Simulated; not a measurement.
Values are calculated unless marked as measured or tabulated.
The mercury ion Hg2+, 78 electrons, occupied as [Xe] 4f14 5d(3/2: 4, 5/2: 5) 6s1 (not the ground configuration).

Code: a radial shooting solver on a logarithmic mesh with Libxc functionals. Model: Dirac Kohn-Sham, BLYP, spin-unpolarised, spherical densities, finite nucleus; Fermi nuclear charge, rms radius 5.4648 fm.

Energy parts (hartree):
| part | energy |
|---|---|
| total | -19657.1235 |
| kinetic | 22662.1399 |
| electron-nucleus | -49512.9241 |
| Hartree | 7567.6169 |
| exchange-correlation | -373.9562 |

Orbitals (lengths in bohr, moments of r in powers of bohr; <r^-3> diverges for s and p1/2; r(max) is where P^2 peaks):
\begin{tabular}{lrrrrrr}
orbital & occ. & eigenvalue (hartree) & <r^-3> & <r> & r(max) & <r^4> \\ \hline
1s1/2 & 2 & -3051.182 & - & 0.01659 & 0.01022 & 3.998e-07 \\
2s1/2 & 2 & -541.0642 & - & 0.06926 & 0.05937 & 0.00005790 \\
2p1/2 & 2 & -519.3511 & - & 0.05692 & 0.04361 & 0.00003429 \\
2p3/2 & 4 & -447.7589 & 21440 & 0.06559 & 0.05110 & 0.00005384 \\
3s1/2 & 2 & -129.0190 & - & 0.1801 & 0.1670 & 0.002101 \\
3p1/2 & 2 & -119.1959 & - & 0.1704 & 0.1558 & 0.001827 \\
3p3/2 & 4 & -103.3392 & 5011 & 0.1863 & 0.1710 & 0.002546 \\
3d3/2 & 4 & -87.00361 & 876.6 & 0.1621 & 0.1330 & 0.001682 \\
3d5/2 & 6 & -83.60541 & 723.3 & 0.1669 & 0.1372 & 0.001858 \\
4s1/2 & 2 & -29.01200 & - & 0.3992 & 0.3762 & 0.04684 \\
4p1/2 & 2 & -24.79330 & - & 0.4011 & 0.3741 & 0.04978 \\
4p3/2 & 4 & -20.96297 & 1214 & 0.4353 & 0.4052 & 0.06869 \\
4d3/2 & 4 & -14.05097 & 191.2 & 0.4425 & 0.3975 & 0.08122 \\
4d5/2 & 6 & -13.33688 & 154.2 & 0.4536 & 0.4071 & 0.08950 \\
4f5/2 & 6 & -4.44107 & 32.71 & 0.4792 & 0.3642 & 0.1548 \\
4f7/2 & 8 & -4.28690 & 31.04 & 0.4859 & 0.3687 & 0.1640 \\
5s1/2 & 2 & -5.16714 & - & 0.9007 & 0.8280 & 1.198 \\
5p1/2 & 2 & -3.76966 & - & 0.9685 & 0.8721 & 1.676 \\
5p3/2 & 4 & -3.09070 & 211.5 & 1.063 & 0.9507 & 2.454 \\
5d3/2 & 4 & -1.19705 & 20.42 & 1.386 & 1.131 & 8.688 \\
5d5/2 & 5 & -1.12309 & 15.94 & 1.436 & 1.166 & 10.10 \\
6s1/2 & 1 & -0.91070 & - & 2.336 & 2.055 & 55.86 \\
\end{tabular}

The highest occupied level is 6s1/2 at -24.781 eV. The electron density at the nucleus is 2.325e+06 e/bohr^3.

Cost: the calculation behind this took 0.18 s (wall time) on one thread (processor not recorded).
